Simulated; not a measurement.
# Ligand exchange: BH(CH3)2 + Si(CH3)(NH2)3 → BH(CH3)(NH2) + Si(CH3)2(NH2)2

Species: BH(CH3)2, singlet; Si(CH3)(NH2)3, singlet; BH(CH3)(NH2), singlet; Si(CH3)2(NH2)2, singlet. The partners trade CH3 for NH2: B–CH3 and Si–NH2 bonds give way to B–NH2 and Si–CH3.

Shapes, held fixed at every level: PBE0-D4/def2-TZVP. Flexible molecules stand in one conformer, not always the lowest. Programs: an electronic-structure code. The zero-point and thermal change to 298 K, harmonic and unscaled (PBE0-D4/def2-TZVP), is +4.6 kJ/mol.

```json
{"level": "HF/def2-TZVPP", "kind": "Hartree–Fock", "ΔH(298 K) (kJ/mol)": "-55.8", "less CCSD(T)/CBS estimate": "+8.0"}
{"level": "PBE-D4/def2-TZVPP", "kind": "GGA", "ΔH(298 K) (kJ/mol)": "-70.6", "less CCSD(T)/CBS estimate": "-6.8"}
{"level": "r2SCAN-D4/def2-TZVPP", "kind": "meta-GGA", "ΔH(298 K) (kJ/mol)": "-65.0", "less CCSD(T)/CBS estimate": "-1.2"}
{"level": "BHLYP-D4/def2-TZVPP", "kind": "global hybrid", "ΔH(298 K) (kJ/mol)": "-62.7", "less CCSD(T)/CBS estimate": "+1.1"}
{"level": "r2SCAN0-D4/def2-TZVPP", "kind": "global hybrid", "ΔH(298 K) (kJ/mol)": "-63.7", "less CCSD(T)/CBS estimate": "+0.1"}
{"level": "CCSD(T)/def2-SVP", "kind": "coupled cluster or CI", "ΔH(298 K) (kJ/mol)": "-84.4", "less CCSD(T)/CBS estimate": "-20.6"}
{"level": "CCSD(T)/def2-TZVPP", "kind": "coupled cluster or CI", "ΔH(298 K) (kJ/mol)": "-65.7", "less CCSD(T)/CBS estimate": "-1.9"}
{"level": "CCSD(T)/CBS estimate", "kind": "coupled cluster or CI", "ΔH(298 K) (kJ/mol)": "-63.8", "less CCSD(T)/CBS estimate": "0.0"}
```

The highest level, CCSD(T)/CBS estimate, gives ΔH(298 K) = -63.8 kJ/mol; the levels span -84.4 to -55.8. The column of differences is taken from that level and isn't an error. No measured value is set beside it here. The CBS estimate extrapolates MP2 from def2-TZVPP and def2-QZVPP and adds CCSD(T) − MP2 in the triple-zeta set, cores frozen.

Timing: 28 of the runs behind this (inputs of 9 to 15 atoms) needed 1.4 s to 3 min of wall time each (median 3.5 s), on 2 to 4 threads of Intel Xeon 6975P-C or Intel Xeon at 2.8 GHz (where recorded). For example: PBE-D4/def2-TZVPP single point (4 runs), 1.8 to 2.9 s each; CCSD(T)/def2-SVP single point (4 runs), 1.4 to 5 s each; r2SCAN-D4/def2-TZVPP single point (4 runs), 2.6 to 4.1 s each; PBE0-D4/def2-TZVP vibrational analysis (4 runs), 65 s to 2.9 min each. This isn't a like-for-like benchmark. Some hosts were shared, so the times are rough. The program was a development build.
